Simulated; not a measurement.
Values are calculated unless marked as measured or tabulated.
All-electron atom: Ts in [Rn] 5f14 6d9 7s2 7p5 7d1 (a chosen configuration; the ground configuration is not known). Level of theory: scalar-relativistic Kohn-Sham, BLYP, spin-unpolarised, spherical densities, point nucleus (a radial shooting solver on a logarithmic mesh with Libxc functionals).

Radial electron density D(r) = 4 pi r^2 rho(r):

r (bohr),D(r) (e/bohr)
0.0007287,74.83
0.001036,99.75
0.001473,128.7
0.002095,158.4
0.002955,182.4
0.004202,193.4
0.005975,184.8
0.008496,163.3
0.01208,155.9
0.01718,190.3
0.02442,242.2
0.03473,237.0
0.04938,196.6
0.07021,232.1
0.09984,233.7
0.1408,173.0
0.2002,197.2
0.2847,119.9
0.4049,84.38
0.5757,71.19
0.8186,36.65
1.164,20.10
1.655,9.135
2.353,4.143
3.346,1.452
4.72,0.3449
6.711,0.1251
9.543,0.06834
13.57,0.02297
19.29,0.003426
27.43,0.0001677

D(r) has 5 maxima, at r = 0.00430, 0.0284, 0.0851, 0.199, 0.453 bohr, and minima at 0.0111, 0.0510, 0.144, 0.374 bohr, inside which lie 1.76, 10.35, 30.26, 62.95 electrons.

Cost: the calculation behind this took 0.34 s of wall time on one thread (processor not recorded).
